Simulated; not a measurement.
A set of 12 reactions (ligand exchange), with CCSD(T)/CBS values in kJ/mol:

```tsv
reaction	ΔE
`BCCI` + `SBS` → `BSBS` + `CCI`	-79.4
`[F][Sn]([Cl])([Cl])[Br]` + H–F → `[F][Sn]([F])([Cl])[Cl]` + HBr	58.1
`[AlH2][SiH2][O][AlH][SiH3]` + CH₃NH₂ → `CN[SiH2][AlH2]` + `[OH][AlH][SiH3]`	116.8
`C[N](C)[Ge][F]` + CH₃SH → `C[S][Ge][F]` + `CNC`	-7.9
`C[SiH]1[SiH2][Se]1` + H–F → `F[SiH]1[SiH2][Se]1` + CH₄	-122.3
`CS[Si]O[SiH3]` + `CCB(O)O` → `CCB(O)O[SiH3]` + `CS[Si]O`	4.1
`CO[Si](O)(Cl)Cl` + H–F → `O[Si](F)(Cl)Cl` + CH₃OH	-25.7
`FCO[SiH2][SeH]` + HBr → `FCO[SiH2]Br` + H₂Se	-32.1
`C=[CH][GaH][F]` + `CC(C)N` → `CC(C)[NH][GaH][F]` + `C=C`	-50.0
`[SiH3][CH]1[CH2][GaH]1` + `[SiH3]C1=CN1` → `[SiH3]C1=CN1[SiH3]` + `[CH2]1[CH2][GaH]1`	34.7
`N=C[S][SnH3]` + `C[SeH]` → `C[Se][SnH3]` + `N=CS`	-18.9
`C=C(F)BS` + HCl → `C=C(F)BCl` + H₂S	0.1
```

Program: an electronic-structure code. Geometries: PBE0-D4/def2-TZVP. ΔE: electronic, gas phase. CBS: MP2 limit from def2 TZ/QZ plus the TZ coupled-cluster correction, frozen cores. This one scheme is used for every species. DFT in def2-TZVPP. B3LYP here is the variant with VWN-RPA as its local correlation; programs differ in this. Elements past krypton have def2 core potentials. For Br, Ga, Ge, I, Se, Sn outer-core shells are correlated without core-valence functions, which leaves a few kJ/mol of doubt a bond. Scalar relativity is left out up to krypton. One conformer a species, not always the lowest. Close contacts that the SMILES don't draw, and that count in the energies: H···Al 1.82 Å in `[AlH2][SiH2][O][AlH][SiH3]`.

(1) Give the mean, mean absolute and largest difference (level minus CCSD(T)/CBS, kJ/mol) for: PBE-D4, r2SCAN-D4, PBE0-D4, B3LYP-D4, ωB97M-V, B2PLYP, PBE, r2SCAN, CCSD/def2-TZVPP, HF/def2-QZVPP, MP2/def2-QZVPP, SCS-MP2/def2-QZVPP, HF/CBS(def2), CCSD/CBS(def2). (Best estimate.)

The largest T1 diagnostic in the set is 0.017, for `[SiH3][CH]1[CH2][GaH]1` (customary mark 0.02).

CCSD(T)/CBS is a level of theory with its own doubt, and the functionals carry their triple-zeta basis error, so these figures describe this set and don't rank the functionals.

Answers

(1) Computed: 
| level | mean | mean absolute | largest |
| --- | --- | --- | --- |
| PBE-D4 | 2.7 | 6.2 | 18.3 |
| r2SCAN-D4 | -0.6 | 4.7 | 15.8 |
| PBE0-D4 | 1.8 | 4.0 | 11.9 |
| B3LYP-D4 | -1.3 | 4.7 | 13.1 |
| ωB97M-V | -1.3 | 3.3 | -7.6 |
| B2PLYP | -4.2 | 5.3 | -16.3 |
| PBE | 0.2 | 6.2 | 15.5 |
| r2SCAN | -1.2 | 5.0 | 14.1 |
| CCSD/def2-TZVPP | -2.5 | 4.2 | -14.0 |
| HF/def2-QZVPP | -12.1 | 14.4 | -49.0 |
| MP2/def2-QZVPP | -1.1 | 3.3 | -21.4 |
| SCS-MP2/def2-QZVPP | -3.4 | 4.1 | -19.9 |
| HF/CBS(def2) | -12.1 | 14.5 | -48.9 |
| CCSD/CBS(def2) | -1.8 | 2.4 | -8.3 |

Wall times of runs on species here (2 to 15 atoms): PBE-D4/def2-TZVPP single point (45 runs), 0.2 to 23 s each on 2 to 4 threads, plus one NVIDIA H100 GPU for 3 of the runs; B3LYP-D4/def2-TZVPP single point (45 runs), 0.25 to 37 s each on 2 to 4 threads, plus one NVIDIA H100 GPU for 3 of the runs; B97M-V/def2-TZVPP single point (32 runs), 0.45 to 28 s each on 2 to 4 threads; CCSD(T)/def2-QZVPP single point (11 runs), 0.75 to 87 s each on 2 to 4 threads, plus one NVIDIA H100 GPU for 3 of the runs; PBE0-D4/def2-TZVP relaxation (45 runs), 0.6 s to 3.4 min each on 2 to 4 threads, plus one NVIDIA H100 GPU for 3 of the runs; PBE0-D4/def2-TZVP vibrational analysis (32 runs), 1.2 s to 6 min each on 2 to 4 threads. They ran on various AMD EPYC, Arm Neoverse and Intel Xeon processors (where recorded). Some hosts and some GPUs were shared, so the times are rough. The program was a development build.
